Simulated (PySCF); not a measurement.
## Computed vibrations of Er(CH3)3

Er(CH3)3 (singlet in the valence; each metal's 4f electrons, 11 of them, lie in its core potential, out of spins and levels). PySCF 2.14.0, RKS PBE, Er lcecp-1-SVP with ECP57, C def2-SVP, H def2-SVP; non-relativistic Hamiltonian with scalar-relativistic core potentials where named; density fitting; no spin-orbit coupling. Central differences of gradients.

```xyz
13

Er    0.0000    0.0000    0.0000
C     2.3717   -0.0125    0.0000
H     2.8069    0.5162   -0.8830
H     2.8069    0.5162    0.8830
H     2.8292   -1.0300    0.0000
C    -1.1750    2.0602    0.0000
H    -1.8505    2.1728   -0.8830
H    -1.8505    2.1728    0.8830
H    -0.5226    2.9652    0.0000
C    -1.1967   -2.0477    0.0000
H    -0.9564   -2.6890   -0.8830
H    -0.9564   -2.6890    0.8830
H    -2.3066   -1.9352    0.0000
```

Run from Python with OMP_NUM_THREADS=2. Where DIIS fails, smearing, a level shift and second-order steps follow.
It took 110 s on 2 threads of Arm Neoverse V1, on a shared host.

Question: What are the harmonic wavenumbers and infrared intensities?

Answer: Modes are labelled in C3h; negative numbers are unstable modes, those under 60 cm⁻¹ near the noise; a finer grid moves soft modes by up to 10 cm⁻¹.
| cm⁻¹ | km/mol | symmetry |
| --- | --- | --- |
| -83 | – | a'' |
| -59 | – | e'' |
| -59 | – | e'' |
| -51 | – | a'' |
| 95 | 0.2 | e' |
| 95 | 0.2 | e' |
| 330 | 0.0 | a' |
| 335 | 0.0 | e'' |
| 335 | 0.0 | e'' |
| 345 | 150.9 | a'' |
| 383 | 39.1 | e' |
| 383 | 39.1 | e' |
| 418 | 0.0 | a' |
| 484 | 77.8 | e' |
| 484 | 77.8 | e' |
| 1106 | 11.3 | e' |
| 1106 | 11.3 | e' |
| 1109 | 0.0 | a' |
| 1358 | 3.0 | e' |
| 1358 | 3.0 | e' |
| 1358 | 0.0 | a' |
| 1360 | 0.6 | a'' |
| 1362 | 0.0 | e'' |
| 1362 | 0.0 | e'' |
| 2906 | 12.3 | e' |
| 2906 | 12.3 | e' |
| 2909 | 0.0 | a' |
| 2985 | 0.0 | e'' |
| 2985 | 0.0 | e'' |
| 2986 | 66.5 | a'' |
| 3002 | 0.0 | a' |
| 3003 | 27.8 | e' |
| 3003 | 27.8 | e' |

Question: Is this a minimum?

Answer: No: 4 unstable; the lowest moves the atoms so:
```
Er   0.00  0.00 -0.04
C    0.00  0.00  0.15
H    0.03 -0.24  0.02
H   -0.03  0.24  0.02
H    0.00  0.00  0.43
C    0.00  0.00  0.15
H    0.20  0.14  0.02
H   -0.20 -0.14  0.02
H    0.00  0.00  0.43
C    0.00  0.00  0.15
H   -0.22  0.10  0.02
H    0.22 -0.10  0.02
H    0.00  0.00  0.43
```

An lcecp potential fixes the number of 4f electrons, so in runs with it no electron can move into or out of that shell.
